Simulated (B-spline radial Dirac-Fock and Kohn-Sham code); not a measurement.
**X-ray scattering factor of Tl⁷⁹⁺**

System: the Tl⁷⁹⁺ ion in the configuration 1s2.

Input of the calculation (task.json; shells as n, l, electrons):

```json
{"items": [{
  "Z": 81,
  "q": 79,
  "cfg": [[1, 0, 2]],
  "A": 205,
  "rrms": 5.4759,
  "do": ["scatter"],
  "s": [0.0, 0.07, 0.09, 0.11, 0.14, 0.17, 0.21, 0.26, 0.32, 0.4, 0.49, 0.61, 0.75, 0.93, 1.15, 1.41, 1.74, 2.15, 2.66, 3.28, 4.05, 5.0, 6.17],
  "pz": [0, 0.1, 0.14, 0.19, 0.27, 0.37, 0.51, 0.71, 0.99, 1.4, 1.9, 2.7, 3.7, 5.1, 7.1, 9.8, 14.0, 19.0, 26.0, 37.0, 51.0],
  "hv_scatter": [1000, 5000, 8047.8, 10000, 17479.3, 20000, 100000, 1000000]
}]}
```

Command: `python xray_run.py task.json out`

The computed values come from a radial B-spline solver: relativistic Hartree-Fock (Dirac-Fock) wave functions, averaged over the configuration. f₀ is the Fourier transform of the spherical electron density, S the Waller-Hartree incoherent function, and s = sin θ/λ.

```
s (Å⁻¹)     f₀      S
      0  2.000  0.000
   0.07  2.000  0.000
   0.09  2.000  0.000
   0.11  2.000  0.000
   0.14  2.000  0.000
   0.17  2.000  0.000
   0.21  2.000  0.000
   0.26  2.000  0.001
   0.32  1.999  0.001
    0.4  1.999  0.002
   0.49  1.999  0.003
   0.61  1.998  0.004
   0.75  1.997  0.006
   0.93  1.995  0.009
   1.15  1.993  0.014
   1.41  1.989  0.021
   1.74  1.984  0.032
   2.15  1.975  0.049
   2.66  1.963  0.074
   3.28  1.944  0.111
   4.05  1.915  0.166
      5  1.873  0.246
   6.17  1.811  0.359
```

f₀ starts at the number of electrons, 2. The sum of ⟨r²⟩ over the electrons is 0.0007289 bohr².
